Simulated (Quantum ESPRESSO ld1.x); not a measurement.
The numbers below are computed, except where a source is named.
Task: The aim is the lawrencium ion Lr+ in [Rn] 5f14 7s2. What will ld1.x (Quantum ESPRESSO 7.5) do with this input?

```
 &input
    zed=103.0,
    iswitch=1,
    rel=0,
    dft='PW',
    config='[Rn] 5f14 7s2',
    isic=1,
    latt=1,
    prefix='ld1',
    max_out_wfc=37,
    file_charge='ld1.rho',
 /
```

Result: Refused. The program stops in ld1_readin with "isic and latter correction not allowed": the two corrections exclude each other.

Output (excerpt):

```
     Program LD1 v.7.5 starts

 %%%%%%%%%%%%%%%%%%%%%%%%%%%%%%%%%%%%%%%%%%%%%%%%%%%%%%%%%%%%%%%%%%%%%%%%%%%%%%
     Error in routine ld1_readin (1):
     isic and latter correction not allowed
 %%%%%%%%%%%%%%%%%%%%%%%%%%%%%%%%%%%%%%%%%%%%%%%%%%%%%%%%%%%%%%%%%%%%%%%%%%%%%%

     stopping ...
```

Run on one thread of a shared host, so times are rough (Intel(R) Xeon(R) Processor @ 2.60GHz): 0.42 s of CPU time, 0.58 s wall.
